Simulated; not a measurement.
The bohrium ion Bh2+ inside a hard spherical wall (all orbitals vanish at R), configuration held at [Rn] 5f14 6d4 7s1 and not refilled when levels cross. All-electron calculation, scalar-relativistic Kohn-Sham, PBE, spin-polarised, spherical densities, finite nucleus; open shells are filled with parallel spins first (spin-orbit coupling, left out, can overturn this in heavy ions); Fermi nuclear charge, rms radius 5.97 fm (estimated from 0.836 A^(1/3) + 0.57 fm). Program: a radial shooting solver on a logarithmic mesh with Libxc functionals. Eigenvalues in eV for spin up, with the zero of energy where the potential of the charges vanishes at infinity; a dash marks a level that is unbound or too diffuse for the functional's potential to be trusted. A positive occupied level is held by the wall or, in an anion where self-interaction has pushed it up, behind a barrier. The pressure on the wall is -dE/dV.

R (bohr)	E (hartree)	kinetic (hartree)	e(6p)	e(5f)	e(7s)	e(6d)	e(7p, empty)	e(7d, empty)	pressure (GPa)
free	-41478.9430	52901.757	-63.061	-55.008	-23.888	-22.781	-14.237	-	0
8	-41478.9429	52901.758	-63.058	-55.004	-23.885	-22.778	-14.198	-6.145	0.00476
7	-41478.9424	52901.765	-63.038	-54.983	-23.866	-22.761	-14.066	-5.147	0.0533
3.5	-41478.4056	52905.032	-58.216	-49.448	-15.021	-17.210	4.022	31.971	197
3	-41477.4944	52909.667	-53.832	-44.334	-3.646	-10.986	22.737	60.097	773
2.5	-41474.6601	52923.192	-43.911	-33.530	25.057	3.912	64.934	116.76	3680
2	-41464.1450	52969.504	-15.620	-7.503	106.04	45.374	171.30	246.83	23200

Cost: 7 timed runs behind this took 0.32 to 0.36 s of wall time each (median 0.35 s), on one thread of Arm Neoverse V2. The hosts were shared with other jobs.
